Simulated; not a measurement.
Intended: CHF₂O₃S, doublet, at a GFN2-xTB geometry, the program with MP2/STO-3G.

Here is a job for the program.
Input:
```yaml
crystal:
  periodic: [false, false, false]
  atoms:
    - {symbol: O, position_ang: [-1.36207203, 0.10650514, -1.23012627]}
    - {symbol: S, position_ang: [-0.70417741, 0.04872970, 0.02855081]}
    - {symbol: O, position_ang: [-1.32389267, -0.53140068, 1.15879966]}
    - {symbol: O, position_ang: [-0.19539627, 1.51799350, 0.39641003]}
    - {symbol: C, position_ang: [0.93069508, -0.74821453, -0.20178701]}
    - {symbol: F, position_ang: [1.60326272, -0.74825123, 0.93705824]}
    - {symbol: F, position_ang: [1.61519236, -0.04420243, -1.10125452]}
    - {symbol: H, position_ang: [-0.23254009, 2.09691103, -0.36899152]}
basis:
  gaussian:
    orbitals: STO-3G
magnetization: {spin_polarized: true, initial_magnetization: 1}
correlation: {method: mp2}
total_charge: 0.5
```

It wrote (shortened):

```
Error: invalid value for `total_charge`: a molecule in open space takes a whole number
```

Problem. Diagnose this run.

Solution. The charge isn't a whole number. The program stops before any SCF cycle: `Error: invalid value for 'total_charge': a molecule in open space takes a whole number`. Mend: a whole number.
```diff
 correlation: {method: mp2}
-total_charge: 0.5
```
The mended run converges to -848.49313 Eh.
